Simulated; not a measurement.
`C=CBC`, 11 atoms. Total charge 0; spin multiplicity 1. All runs use 2 threads of a server CPU on a shared host. Correlated methods freeze the cores.

**Question.** How many basis functions does each run have, and how long does it take? RKS ωB97M-V/def2-QZVPP energy; RHF-CCSD(T)/def2-TZVPP energy; RKS PBE0-D4/def2-TZVPP energy; RHF-MP2/def2-QZVPP energy; RKS PBE0-D4/def2-TZVP frequencies; RKS PBE0-D4/def2-TZVP relaxation (6 steps); RKS PBE-D4/def2-TZVPP energy and forces; direct RPA on PBE orbitals/def2-TZVPP energy; RKS r2SCAN-D4/def2-TZVPP energy and forces; RKS BHLYP-D4/def2-TZVPP energy; RKS PBE0-D4/def2-SVP energy; RHF-CCSD(T)/def2-SVP energy. (Estimate.)

**Answer.** Computed: Other jobs shared the machine, so times are rough.

```
                                level                   job  functions  wall time  peak host memory (GiB)
                 RKS PBE0-D4/def2-SVP                energy         91     0.95 s                    0.17
               RKS PBE0-D4/def2-TZVPP                energy        222      2.4 s                    0.39
                RKS PBE-D4/def2-TZVPP     energy and forces        222      2.4 s                    0.24
              RKS BHLYP-D4/def2-TZVPP                energy        222      2.7 s                    0.41
                 RHF-CCSD(T)/def2-SVP                energy         91      3.2 s                    0.37
             RKS r2SCAN-D4/def2-TZVPP     energy and forces        222      3.7 s                    0.26
direct RPA on PBE orbitals/def2-TZVPP                energy        222      4.8 s                    0.47
                RKS PBE0-D4/def2-TZVP  relaxation (6 steps)        166       17 s                    0.34
               RKS ωB97M-V/def2-QZVPP                energy        438       17 s                     1.3
                   RHF-MP2/def2-QZVPP                energy        438       26 s                     2.3
               RHF-CCSD(T)/def2-TZVPP                energy        222       64 s                     3.6
                RKS PBE0-D4/def2-TZVP           frequencies        166      110 s                    0.34
```

Wall times of runs on this molecule (11 atoms): PBE0-D4/def2-SVP single point, 0.95 s; BHLYP-D4/def2-TZVPP single point, 2.7 s; r2SCAN-D4/def2-TZVPP single point, 3.7 s; PBE0-D4/def2-QZVPP single point, 7.5 s; wB97M-V/def2-QZVPP single point, 17 s; PBE0-D4/def2-TZVP vibrational analysis, 1.9 min. They ran on 2 threads (processor not recorded). The program was a development build.
